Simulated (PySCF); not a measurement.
Level dependence for SMILES C(F)(F)(F)[Te]C(F)(F)F, C2F6Te

Geometry:
```csv
atom,x (Å),y (Å),z (Å)
F1,-1.065,1.265,0.816
C2,-1.462,0.453,-0.151
F3,-2.662,0.849,-0.565
F4,-1.569,-0.767,0.356
Te5,-0.112,0.494,-1.873
C6,1.470,-0.432,-0.677
F7,1.719,0.260,0.425
F8,1.163,-1.670,-0.319
F9,2.575,-0.468,-1.416
```

Two-component X2C with spin–orbit coupling, PySCF, PBE0-D3(BJ)/def2-SVP geometry. At PBE/pcSseg-1 (x2c-TZVPall-2c with free s on Te), spin–orbit X2C: σ(Te, atom 5), ppm = 2408; σ(C2), ppm = 61.4; Vzz(Te, atom 5), au = -10.958.

Q: How do these values move with PBE0/pcJ-1 (dyall-v2z on Te), spin–orbit X2C; B3LYP/pcJ-1 (dyall-v2z on Te), spin–orbit X2C; BHandHLYP/pcJ-1 (dyall-v2z on Te), spin–orbit X2C; KT2/pcJ-1 (dyall-v2z on Te), spin–orbit X2C; PBE/pcJ-1 (dyall-v2z on Te), spin–orbit X2C?

A: 
```csv
level,"σ(Te, atom 5), ppm","σ(C2), ppm","Vzz(Te, atom 5), au",basis functions
"PBE0/pcJ-1 (dyall-v2z on Te), spin–orbit X2C",2550,75.6,-11.568,337
"B3LYP/pcJ-1 (dyall-v2z on Te), spin–orbit X2C",2310,68.9,-11.803,337
"BHandHLYP/pcJ-1 (dyall-v2z on Te), spin–orbit X2C",2502,85.0,-12.351,337
"KT2/pcJ-1 (dyall-v2z on Te), spin–orbit X2C",2587,76.6,-10.699,337
"PBE/pcJ-1 (dyall-v2z on Te), spin–orbit X2C",2409,63.4,-11.019,337
```

σ(Te, atom 5), ppm: from 2310 (B3LYP/pcJ-1 (dyall-v2z on Te), spin–orbit X2C) to 2587 (KT2/pcJ-1 (dyall-v2z on Te), spin–orbit X2C). σ(C2), ppm: from 61.4 (PBE/pcSseg-1 (x2c-TZVPall-2c with free s on Te), spin–orbit X2C) to 85.0 (BHandHLYP/pcJ-1 (dyall-v2z on Te), spin–orbit X2C). Vzz(Te, atom 5), au: from -12.351 (BHandHLYP/pcJ-1 (dyall-v2z on Te), spin–orbit X2C) to -10.699 (KT2/pcJ-1 (dyall-v2z on Te), spin–orbit X2C).

Run times: 6 timed runs behind this (inputs of 9 atoms) needed 1.7 to 9 min of wall time each (median 4.8 min), on one thread of various Arm Neoverse and Intel Xeon processors. For example: KT2/pcJ-1 Te:dyall-v2z NMR shielding, 1.7 min; PBE/pcJ-1 Te:dyall-v2z NMR shielding, 1.8 min; B3LYP/pcJ-1 Te:dyall-v2z NMR shielding, 7.4 min; PBE0/pcJ-1 Te:dyall-v2z NMR shielding, 8.4 min; BHandHLYP/pcJ-1 Te:dyall-v2z NMR shielding, 9 min. This isn't a like-for-like benchmark. The hosts were shared with other jobs, which can slow a run.
